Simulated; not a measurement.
Polarisabilities and homonuclear dispersion coefficients (atomic units). Code: a radial shooting solver on a logarithmic mesh with Libxc functionals. Model: non-relativistic Kohn-Sham, LDA (Slater exchange, Perdew-Wang correlation), spin-polarised, spherical densities, point nucleus. Response by self-consistent Sternheimer equations with the Hartree and adiabatic LDA kernel. "Uncoupled" leaves out the induced potential. Quadrupole and octupole values are given only where no p, d or f shell is open. The Sternheimer factor gamma scales a distant field gradient at the nucleus by 1 - gamma.

species,configuration,alpha1 (bohr^3),"alpha1, uncoupled",alpha2 (bohr^5),alpha3 (bohr^7),C6,C8,Sternheimer gamma,recommended alpha1
Ne,[Ne],3.052,3.483,9.680,65.24,7.396,114.8,-10.3,2.6611 +/- 3e-05
Mg2+,[Ne],0.5136,0.5822,0.6082,1.287,0.6243,3.768,-3.51,-
Al3+,[Ne],0.2834,0.3191,0.2446,0.3616,0.2659,1.178,-2.56,-
Si4+,[Ne],0.1716,0.1919,0.1136,0.1249,0.1285,0.4382,-1.99,-
P5+,[Ne],0.1109,0.1232,0.05828,0.04974,0.06792,0.1845,-1.62,-
S6+,[Ne],0.07518,0.08305,0.03222,0.02202,0.03845,0.08532,-1.36,-
Cl7+,[Ne],0.05295,0.05818,0.01888,0.01058,0.02298,0.04248,-1.16,-
Ar8+,[Ne],0.03846,0.04205,0.01160,0.005430,0.01435,0.02246,-1.02,-

Recommended values: Schwerdtfeger and Nagle, table of static dipole polarisabilities (2023 update), measured or computed.

Run times: 8 timed runs behind this took 0.27 to 3.5 s of wall time each (median 0.28 s), on one thread (processor not recorded).
